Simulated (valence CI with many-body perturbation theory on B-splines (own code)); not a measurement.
Results of a calculation; reference values are marked as such.
## Sensitivity of CI+MBPT for Pr45+

Method: configuration interaction combined with many-body perturbation theory (CI+MBPT): four valence electrons over a frozen Dirac-Fock core [Ne], radial functions for each j: 6 s, 6 p, 5 d, 3 f, 1 g, with the one-electron correlation potential Σ1, the two-electron term Σ2, the three-electron term Σ3, Breit, model QED; selected CI, second order for the rest, scaled by the run's own slope (own B-spline code, finite nucleus).

No measured spectrum was set against this ion. As an estimate, large intervals hold to a few tenths of a per cent, small ones and those within an open d or f shell to about a per cent.

The reference run has the lowest level (3s^2 3p1/2^2) J=0 and an ionisation energy of 3730.73 eV. Its largest variational space holds 10000 state functions.

Levels are named by their leading jj configuration (3d3/2^4 stands for four electrons in 3d with j = 3/2), which in mixed levels can hold well under half, so a name can repeat and another be missing. Letters in brackets count levels of one name in rising energy.

Changed runs:
A. size limit of the variational space 10000 → 1500
B. screening of Σ1 on → off; averaging of valence orbitals over low configurations on → off
C. highest l in the core sums 6 → 3
D. logarithmic knot step 0.27 → 1.1 (bad on purpose)

Excitation energies of the reference run in cm⁻¹, and shifts in cm⁻¹:

```csv
Level,Reference,A,B,C,D
(3s^2 3p1/2 3p3/2) J=1,924637,-6.3,+9.0,+22,+398
(3s^2 3p1/2 3p3/2) J=2,982602,-11,+5.2,+20,+395
(3s 3p1/2^2 3p3/2) J=2,1871120,-20,-3.9,-34,-2222
(3s^2 3p3/2^2) J=2,1949240,-6.7,+13,+43,+766
(3s 3p1/2^2 3p3/2) J=1,2048690,-21,+0.1,-203,-1948
(3s^2 3p3/2^2) J=0,2074530,+0.3,+10,+37,+753
(3s^2 3p1/2 3d3/2) J=2,2255840,-20,+41,-1501,+423
(3s^2 3p1/2 3d3/2) J=1,2502940,-25,+27,-1305,+32
(3s^2 3p1/2 3d5/2) J=2,2555000,-24,+43,-1148,-83
(3s^2 3p1/2 3d5/2) J=3,2577290,-14,+50,-1355,+276
(3s 3p1/2 3p3/2^2) J=2 [a],2808500,-18,+6.1,-295,-1418
(3s 3p1/2 3p3/2^2) J=3,2885090,-16,+4.5,-179,-1571
Ionisation energy (eV),3730.73,0,+0.0086,+0.031,+0.06
```

Timing: 5 timed runs behind this took 8.4 to 14 s of wall time each (median 12 s), on one thread of Arm Neoverse V1. The hosts were shared, so the times are rough.
